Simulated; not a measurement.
Reactions of `CS[SiH2][AlH][NH2]`.

Program: an electronic-structure code. Geometries: PBE0-D4/def2-TZVP. ΔE: electronic, gas phase. CCSD(T)/CBS is the MP2 limit (def2-TZVPP, def2-QZVPP) plus CCSD(T) − MP2 in def2-TZVPP, frozen cores. This one scheme is used for every species, atoms too. Functionals use def2-TZVPP. No spin–orbit coupling; open shells (•) take unrestricted orbitals. Spin–orbit coupling would lower the free atoms: a little for Al, C, S, Si. def2 core potentials past Kr. Bonds to Se, Te are less sure, by a few kJ/mol each and by 10 to 20 or more in all where they break to atoms, as the def2 sets lack core-valence functions. Scalar relativity is left out up to krypton. Each species was taken in one conformer, which may not be the lowest.

| reaction | r2SCAN-D4 (kcal/mol) |
| --- | --- |
| `CS[SiH2][AlH][NH2]` → Al• + C• + 8 H• + N• + S• + Si• | 1008.6 |
| `CS[SiH2][AlH][NH2]` → `[NH2][AlH2]` + `CS[SiH]` | 41.0 |
| `CS[SiH2][AlH][NH2]` + H₂Se → `[NH2][AlH][SeH]` + `CS[SiH3]` | -27.6 |
| `CS[SiH2][AlH][NH2]` + `C=O` → `CS[SiH3]` + `[NH2][AlH][CH]=O` | 5.7 |
| `CS[SiH2][AlH][NH2]` + `CB(N)[TeH]` → `[NH2][AlH][SiH2][TeH]` + `CSB(C)N` | -7.9 |
| `CS[SiH2][AlH][NH2]` + H₂S → `[NH2][AlH][SiH2]S` + CH₃SH | 0.2 |
| `CS[SiH2][AlH][NH2]` + `[SiH3]Cl` → `[NH2][AlH][SiH2][SiH2]Cl` + CH₃SH | 8.4 |
| `CS[SiH2][AlH][NH2]` + H₂O → `[NH2][AlH][SiH2]O` + CH₃SH | -2.9 |
| `CS[SiH2][AlH][NH2]` + `O[SiH3]` → `CS[SiH2]O[SiH3]` + `[NH2][AlH2]` | -26.1 |
| `CS[SiH2][AlH][NH2]` → `[SiH3]C[NH][AlH][SH]` | -1.6 |

Problem. Give the CCSD(T)/CBS values in the same order. (Best estimate.)

Solution. The program gave: 1009.3, 38.3, -28.4, 5.3, -6.9, 0.2, 9.0, -2.6, -27.4, -2.4 kcal/mol.

Largest T1 diagnostic: 0.018, for Al•.

Wall times of runs on species here (3 to 13 atoms): PBE0-D4/def2-TZVPP single point (21 runs), 0.2 to 6 s each; CCSD(T)/def2-QZVPP single point (7 runs), 1.4 to 77 s each; PBE0-D4/def2-TZVP relaxation (21 runs), 0.6 s to 3.6 min each; CCSD(T)/def2-TZVPP single point (21 runs), 0.3 s to 5.3 min each. They ran on 2 to 4 threads of various AMD EPYC, Arm Neoverse and Intel Xeon processors (where recorded). Some hosts were shared with other jobs. The program was a development build.
